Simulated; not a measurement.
Values are calculated unless marked as measured or tabulated.
Question: Coherent X-ray form factor from a spherical all-electron density. Code: a radial shooting solver on a logarithmic mesh with Libxc functionals. Model: scalar-relativistic Kohn-Sham, BLYP, spin-polarised, spherical densities, finite nucleus; Fermi nuclear charge, rms radius of each element as measured or else 0.836 A^(1/3) + 0.57 fm.

sin(theta)/lambda (1/angstrom),f0 (electrons)
0.05,46.950
0.1,46.800
0.15,46.553
0.2,46.209
0.25,45.773
0.3,45.250
0.4,43.958
0.5,42.382
0.6,40.577
0.8,36.523
1,32.273
1.25,27.291
1.5,23.121
2,17.571

The species is in the configuration that NIST lists as its ground one. Which atom or ion scatters so?

Answer: The protactinium ion Pa44+, [Kr] 4d10 4f1. Extrapolating in s^2 from the first two rows gives f0(0) = 47.0, near the electron count 47; among species with that count, the fall with angle is slower the higher Z, and the table is that of Z = 91; from so few rows the species is fixed only to a neighbour or two.

The run behind this took 0.2 s on one thread (processor not recorded).
